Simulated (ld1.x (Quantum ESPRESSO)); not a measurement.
# Pseudopotential generation for americium: TM semilocal, LDA (PZ), scalar-relativistic.

ld1.x (Quantum ESPRESSO) 7.5 input, shortened:

```
&input
   title='Am', zed=95., rel=1, dft='PZ', iswitch=3,
   config='[Rn] 5f7 6d0 7s0 7p0'
 /
 &inputp
   pseudotype=1, tm=.true., lloc=1,
   nlcc=.false.
 /
4
6S  1  0   2.00   0.00  1.35  1.35  0.0
6D  3  2   0.00   0.00  2.70  2.70  0.0
5F  4  3   7.00   0.00  1.50  1.50  0.0
6P  2  1   6.00   0.00  1.80  1.80  0.0
 &test
   configts(1)='5f7 6s2 6p6 6d0 7s0 7p0'
 /
```

All-electron outer shells of the reference configuration (LDA (PZ), scalar-relativistic, ld1.x):

```json
{"shell": "5p", "level (eV)": "-246.31", "outermost node (bohr)": "0.39", "outermost maximum (bohr)": "0.67"}
{"shell": "5d", "level (eV)": "-124.79", "outermost node (bohr)": "0.41", "outermost maximum (bohr)": "0.75"}
{"shell": "6s", "level (eV)": "-64.83", "outermost node (bohr)": "0.73", "outermost maximum (bohr)": "1.26"}
{"shell": "6p", "level (eV)": "-36.73", "outermost node (bohr)": "0.83", "outermost maximum (bohr)": "1.52"}
{"shell": "5f", "level (eV)": "-16.29", "outermost node (bohr)": "0.41", "outermost maximum (bohr)": "0.96"}
{"shell": "7s", "level (eV)": "-14.93", "outermost node (bohr)": "1.64", "outermost maximum (bohr)": "3.07"}
{"shell": "6d", "level (eV)": "-13.38", "outermost node (bohr)": "1.00", "outermost maximum (bohr)": "2.24"}
{"shell": "7p", "level (eV)": "-9.68", "outermost node (bohr)": "2.07", "outermost maximum (bohr)": "3.99"}
```

What the tests gave:

```
Cutoffs needed           : 120 Ry and 140 Ry (the cutoffs (Ry, on a coarse ladder) from which the occupation-weighted sum of valence levels, in a spherical-Bessel basis at the reference potential, stays within 10 and 1 mRy of its value at 400 Ry)
Ghost test               : no extra level below or beside the all-electron valence levels (s, d, f, p tested); the semilocal form is local in each channel, so this says nothing of the separable form that plane-wave codes build from it (spherical-Bessel basis up to 400 Ry, 20 bohr box)
Largest excitation error : +172 meV (all-electron minus pseudo) for 5f7 6s1 6p6 6d0 7s2 7p0, out of 7 test configurations
```

Generation and tests took about 3.8 s on one core of a shared server CPU.
